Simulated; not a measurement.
Sm3+, 59 electrons, occupied as [Xe] 4f5. Calculated with a radial shooting solver on a logarithmic mesh with Libxc functionals: Dirac Kohn-Sham, exchange-only B88, spin-unpolarised, spherical densities, finite nucleus; open shells fill j = l - 1/2 first; Fermi nuclear charge, rms radius 5.0819 fm.

Unscreened Slater integrals over Kohn-Sham orbitals (hartree). Large and small components are both included. Empty in this configuration: 4f7/2.

\begin{tabular}{lr}
integral & value \\ \hline
F0(4f5/2,4f5/2) & 1.0282 \\
F2(4f5/2,4f5/2) & 0.48187 \\
F4(4f5/2,4f5/2) & 0.30093 \\
F0(4f5/2,5p3/2) & 0.66438 \\
F2(4f5/2,5p3/2) & 0.23410 \\
G2(4f5/2,5p3/2) & 0.12504 \\
G4(4f5/2,5p3/2) & 0.096237 \\
F0(4f5/2,5p1/2) & 0.69274 \\
G2(4f5/2,5p1/2) & 0.14240 \\
F0(4f5/2,5s1/2) & 0.74989 \\
G3(4f5/2,5s1/2) & 0.14886 \\
F0(4f5/2,4f7/2) & 1.0225 \\
F2(4f5/2,4f7/2) & 0.47895 \\
F4(4f5/2,4f7/2) & 0.29905 \\
G2(4f5/2,4f7/2) & 0.47804 \\
G4(4f5/2,4f7/2) & 0.29851 \\
G6(4f5/2,4f7/2) & 0.21435 \\
F0(5p3/2,5p3/2) & 0.55726 \\
F2(5p3/2,5p3/2) & 0.30128 \\
F0(5p3/2,5p1/2) & 0.57135 \\
G2(5p3/2,5p1/2) & 0.30615 \\
F0(5p3/2,5s1/2) & 0.59774 \\
G1(5p3/2,5s1/2) & 0.39589 \\
F0(5p3/2,4f7/2) & 0.66286 \\
F2(5p3/2,4f7/2) & 0.23546 \\
G2(5p3/2,4f7/2) & 0.12734 \\
G4(5p3/2,4f7/2) & 0.097728 \\
F0(5p1/2,5p1/2) & 0.58697 \\
F0(5p1/2,5s1/2) & 0.61638 \\
G1(5p1/2,5s1/2) & 0.42288 \\
F0(5p1/2,4f7/2) & 0.69103 \\
G4(5p1/2,4f7/2) & 0.10990 \\
F0(5s1/2,5s1/2) & 0.65180 \\
F0(5s1/2,4f7/2) & 0.74776 \\
G3(5s1/2,4f7/2) & 0.15073 \\
F0(4f7/2,4f7/2) & 1.0169 \\
F2(4f7/2,4f7/2) & 0.47611 \\
F4(4f7/2,4f7/2) & 0.29723 \\
F6(4f7/2,4f7/2) & 0.21341 \\
\end{tabular}

Cost: the calculation behind this took 0.17 s (wall time) on one thread (processor not recorded).
